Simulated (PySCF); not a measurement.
A side-by-side comparison of computed properties.

First species: C6H4ClF.
SMILES with atom numbers: `[CH2:1]=[C:2]1[CH:3]=[C:4]([Cl:5])/[C:6]1=[CH:7]\[F:8]` (hydrogens: H9, H10 on C1; H11 on C3; H12 on C7)

Second species: C₅H₅N₃.
SMILES: `C#CCN1C=CN=N1`

Levels: PBE0/def2-SVPD for dipole moment, HOMO energy, LUMO energy, HOMO–LUMO gap, static isotropic polarisability and electronic spatial extent ⟨r²⟩ about the centre of nuclear charge; TDDFT PBE0/def2-SVPD for lowest singlet excitation; TDA PBE0/def2-SVPD for lowest triplet excitation (Tamm–Dancoff); GFN2-xTB for rotational constant A and rotational constant C. Geometries: GFN2-xTB. All species are isolated and taken at one optimised geometry, non-relativistic unless stated; the electronic structure was computed with PySCF and density fitting.

The conformers computed, where there is a choice (atom-mapped SMILES and torsion angles):
- `[CH:1]#[C:2][CH2:3][n:4]1[cH:5][cH:6][n:7][n:8]1`: C2–C3–N4–C5 -53°

```tsv
property	column X	column Y
dipole moment	4.42 D	2.06 D
HOMO energy	-7.66 eV	-6.90 eV
LUMO energy	-0.33 eV	-1.39 eV
HOMO–LUMO gap	7.33 eV	5.51 eV
lowest singlet excitation	5.67 eV	4.79 eV
lowest triplet excitation (Tamm–Dancoff)	4.69 eV	2.95 eV
static isotropic polarisability	73.5 au	90.3 au
electronic spatial extent ⟨r²⟩ about the centre of nuclear charge	928 bohr²	1186 bohr²
rotational constant A	6.062 GHz	2.173 GHz
rotational constant C	1.250 GHz	0.887 GHz
```

(1) Which column belongs to which species?

(2) How does each property change from the first species to the second?

Answers

(1) Column X is the second species and column Y the first. The first has 12 atoms and 66 electrons, the second 13 and 56.

(2) dipole moment +2.36 D; HOMO energy -0.76 eV; LUMO energy +1.06 eV; HOMO–LUMO gap +1.82 eV; lowest singlet excitation +0.88 eV; lowest triplet excitation (Tamm–Dancoff) +1.74 eV; static isotropic polarisability -16.8 au; electronic spatial extent ⟨r²⟩ about the centre of nuclear charge -258 bohr²; rotational constant A +3.889 GHz; rotational constant C +0.363 GHz.

On the first: A dipole of 2.06 D is allowed in Cs, and pure rotational transitions are dipole-allowed. The vertical singlet–triplet gap S1 − T1 is 1.84 eV (TDDFT singlet less Tamm–Dancoff triplet; S1: HOMO→LUMO, weight 0.89; T1: HOMO→LUMO, weight 0.88).

On the second: The principal polarisabilities are 54.8, 71.4 and 94.3 au; their mean is the isotropic value. A dipole of 4.42 D is allowed in C1, and pure rotational transitions are dipole-allowed.

Of two timed runs behind this (TDDFT PBE0/def2-SVPD; inputs of 12 to 13 atoms), the shorter took 48 s of wall time and the longer 68 s, on one thread (processor not recorded).
